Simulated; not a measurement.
Dispersion coefficients C6 (hartree bohr^6) between ground-configuration atoms and ions, from the Casimir-Polder integral (3/pi) of alpha_A(iw) alpha_B(iw). All-electron calculation, scalar-relativistic Kohn-Sham, PBE, spin-unpolarised, spherical densities, finite nucleus; Fermi nuclear charge, rms radius of each element as measured or else 0.836 A^(1/3) + 0.57 fm. Program: a radial shooting solver on a logarithmic mesh with Libxc functionals. Response by self-consistent Sternheimer equations with the Hartree and adiabatic LDA kernel, the relativistic mass of each level held fixed and spin-orbit coupling left out. For heavy and open-shell atoms this level of theory can miss by tens of per cent.

C6,Rn,Rn+,Rn2+,Rn3+,Rn4+,Rn5+,Rn6+
Rn,444.7,,,,,,
Rn+,319.3,232.3,,,,,
Rn2+,239.8,176.2,134.7,,,,
Rn3+,184.2,136.5,105.0,82.34,,,
Rn4+,142.9,106.7,82.58,65.09,51.72,,
Rn5+,111.1,83.50,65.01,51.51,41.13,32.86,
Rn6+,86.02,65.05,50.93,40.56,32.55,26.14,20.91

Static polarisabilities (bohr^3): Rn ([Rn]) 36.01, Rn+ ([Hg] 6p5) 22.70, Rn2+ ([Hg] 6p4) 15.66, Rn3+ ([Hg] 6p3) 11.28, Rn4+ ([Hg] 6p2) 8.308, Rn5+ ([Hg] 6p1) 6.172, Rn6+ ([Hg]) 4.585. The combination rule 2 Ca Cb / ((alpha_b/alpha_a) Ca + (alpha_a/alpha_b) Cb) gives 32.56 for Rn6+-Rn4+, against 32.55 from the integral.

Run times: 7 timed runs behind this needed 1.6 to 7.8 s of wall time each (median 1.9 s), on one thread (processor not recorded).
